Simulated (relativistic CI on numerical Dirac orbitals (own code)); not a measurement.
# Ts⁹⁴⁺: computed level list

These numbers are calculated, not measured: Dirac-Coulomb-Breit CI, separate exchange-only KLI orbitals for each configuration, model QED (radiative potential, 1s self-energy scaled to tabulated hydrogen-like ionisation energies up to Z = 110 and extrapolated), unscaled Slater integrals (own radial code, finite nucleus).

Configurations in the expansion (outside the closed core [Ne]): 3s2 3p6 3d5, 3s2 3p5 3d6, 3s2 3p4 3d7, 3s 3p6 3d6, 3p6 3d7, 3s2 3p6 3d4 4s, 3s 3p5 3d7, 3s2 3p6 3d4 4p, 3s2 3p6 3d4 4d, 3s2 3p4 3d6 4s, 3s2 3p5 3d5 4s, 3s2 3p6 3d4 4f, 3s2 3p6 3d3 4s2, 3s2 3p4 3d6 4p, 3s2 3p6 3d3 4s 4p, 3s2 3p5 3d5 4p, 3s2 3p6 3d3 4s 4d, 3s2 3p5 3d4 4s2, 3s2 3p6 3d4 5s, 3s2 3p6 3d3 4p2, 3s 3p5 3d6 4s, 3s2 3p6 3d4 5d, 3s 3p6 3d5 4s, 3s2 3p6 3d4 5g, 3s2 3p6 3d3 4d2, 3p6 3d5 4s2. Levels of other configurations are missing.

The lowest level is 3s2 3p6 3d5 2D_5/2, with 29 % of that term; Hund's rules for 3s2 3p6 3d5 give 6S with J = 5/2, of which the calculation keeps J, while another term leads.

```csv
No.,Configuration,Term,J,E (eV),%,Next component (%),Landé g
1,3s2 3p6 3d5,2D,5/2,0.00,29,22 2F,1.181
2,3s2 3p6 3d5,4P,5/2,585.58,27,26 6S,1.276
3,3s2 3p6 3d5,2H,11/2,599.47,49,26 4G,1.061
4,3s2 3p6 3d5,4G,7/2,602.17,28,28 2F,1.139
5,3s2 3p6 3d5,4D,3/2,609.22,35,24 4P,1.062
6,3s2 3p6 3d5,2G,9/2,613.98,40,22 4F,1.100
7,3s2 3p6 3d5,2D,5/2,623.80,45,23 2F,1.095
8,3s2 3p6 3d5,2G,7/2,630.67,39,38 2F,1.033
9,3s2 3p6 3d5,2S,1/2,637.69,39,27 4P,1.625
10,3s2 3p6 3d5,2D,3/2,670.84,69,13 4F,0.798
11,3p5 3d6(3F),4G°,11/2,1174.72,44,22 6F°,1.215
12,3s2 3p6 3d5,6S,5/2,1187.43,41,26 4G,1.322
13,3p5 3d6(1D),2D°,5/2,1192.35,32,21 4P°,1.196
14,3p5 3d6(3F),4F°,9/2,1194.10,38,27 2G°,1.200
15,3s2 3p6 3d5,4G,11/2,1197.51,52,48 2I,1.071
16,3s2 3p6 3d5,4D,7/2,1201.94,53,43 4G,1.188
17,3s2 3p6 3d5,2I,13/2,1202.15,100,,1.043
18,3p5 3d6(3P),4D°,7/2,1202.27,36,27 2F°,1.229
19,3s2 3p6 3d5,4G,9/2,1203.01,66,33 2G,1.118
20,3p5 3d6(1D),2P°,1/2,1215.95,44,21 4D°,1.059
21,3s2 3p6 3d5,4D,1/2,1219.32,80,20 2S,0.363
22,3s2 3p6 3d5,2F,5/2,1219.37,43,35 4D,1.003
23,3s2 3p6 3d5,4P,3/2,1220.09,54,36 4F,1.129
24,3s2 3p6 3d5,2H,9/2,1226.47,55,45 4F,1.068
25,3s2 3p6 3d5,2G,7/2,1230.24,61,35 2F,0.954
26,3s2 3p6 3d5,2D,3/2,1235.91,80,20 4D,0.843
27,3s2 3p6 3d5,4F,5/2,1239.28,67,27 2D,1.028
28,3p5 3d6(3F),2F°,7/2,1239.38,30,30 4D°,1.175
29,3s2 3p6 3d5,2G,7/2,1247.75,50,30 2F,1.001
30,3s2 3p6 3d5,4P,1/2,1250.98,53,46 2P,1.707
31,3p5 3d6(1S),2P°,3/2,1256.88,37,18 4D°,1.271
32,3s2 3p6 3d5,2G,9/2,1264.18,82,11 4F,1.087
33,3p5 3d6(3F),2D°,5/2,1276.61,30,22 2F°,1.155
34,3p5 3d6(1S),2P°,3/2,1278.72,28,24 2D°,1.268
35,3s2 3p6 3d5,2P,3/2,1295.94,74,23 2D,1.152
36,3s2 3p6 3d5,2D,5/2,1304.92,84,9 2F,1.151
37,3p5 3d6(5D),6F°,11/2,1769.35,46,20 2H°,1.211
38,3p5 3d6(3G),4H°,13/2,1773.87,66,23 4I°,1.147
39,3p5 3d6(5D),6F°,9/2,1774.94,35,19 4F°,1.285
40,3p5 3d6(3H),4I°,15/2,1784.37,63,37 2K°,1.116
41,3p5 3d6(3P),4P°,5/2,1790.02,24,18 2F°,1.231
42,3p5 3d6(3F),2D°,3/2,1790.37,31,26 4F°,0.990
43,3p5 3d6(3F),4F°,7/2,1790.69,31,19 6D°,1.297
44,3p5 3d6(5D),6D°,9/2,1792.07,23,22 4F°,1.190
45,3p5 3d6(3G),2F°,7/2,1795.74,35,18 4D°,1.103
```

Energies count from the lowest computed level; ° marks odd parity. Percentages are summed over parent terms; the parents shown are those of the largest component, closed shells are left out there.

The mean weight of the leading LS term, summed over parents, in these 45 levels is 48 %, and that of the leading jj configuration (from the same eigenvectors) 100 %, so jj coupling describes them better and the LS labels are nominal.

At this charge energies of transitions that change n are usually good to better than 1 %, and those within a shell (Δn = 0) to a few per cent.

LS names give the leading component of a level, which can be under half, so a name can repeat, a term be missing and a line seem to break the LS rules.

Cost: the run behind this took 16 s (wall time) on one thread (processor not recorded).
